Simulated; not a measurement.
Results of a calculation; reference values are marked as such.
Ca, 20 electrons, occupied as [Ar] 4s2. Level of theory: scalar-relativistic Kohn-Sham, PBE, spin-polarised, spherical densities, finite nucleus; Fermi nuclear charge, rms radius 3.4776 fm (a radial shooting solver on a logarithmic mesh with Libxc functionals).

Unscreened Slater integrals over Kohn-Sham orbitals (eV). They are taken over the spin-up orbitals.

| integral | value |
|---|---|
| F0(4s,4s) | 6.1126 |
| F0(4s,3p) | 7.8825 |
| G1(4s,3p) | 0.46134 |
| F0(4s,3s) | 7.9381 |
| G0(4s,3s) | 0.30802 |
| F0(3p,3p) | 19.375 |
| F2(3p,3p) | 9.7134 |
| F0(3p,3s) | 20.237 |
| G1(3p,3s) | 13.428 |
| F0(3s,3s) | 21.218 |

Timing: the calculation behind this took 0.14 s of wall time on one thread (processor not recorded).
